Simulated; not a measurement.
One composition, many first guesses: PbH4. Multiplicity 1 throughout.

The numbers are results of frozen-core CCSD(T)/def2-TZVP with def2 ECPs, restricted as run, not measurements.

```tsv
	start	first stationary point	final structure	point group	ΔE (kcal/mol)
A	tetrahedral	minimum	same bonds, tetrahedral	Td	0.0
B	square pyramidal with the centre at the apex	minimum	same bonds, tetrahedral	Td	0.0
C	seesaw	minimum	same bonds, tetrahedral	Td	0.0
D	square planar	first-order saddle (D4h; square planar; against the end: H–Pb 1.88 against 1.75 Å; sorted bond angles differing by up to 71°)	same bonds, tetrahedral	Td	0.0
E	trigonal monopyramidal	minimum	same bonds, tetrahedral	Td	0.0
```

A symmetric start tends to keep its symmetry and may stop on a saddle point; such points were followed down their imaginary modes. ΔE is the electronic energy of the final structure above the lowest one found. Bonds are judged by distance (1.2 times the sum of covalent radii, 1.32 for bridging hydrogen, 1.5 where pieces are held stiffly; atoms across a flat four-ring of two O, N, S or halogen bridges, and doubly bridged s-block atoms, are not joined). A few starts can't show that the lowest structure is among them.
Frozen orbitals beyond the core potentials: 4. Spin–orbit coupling is left out, which matters for heavy atoms.
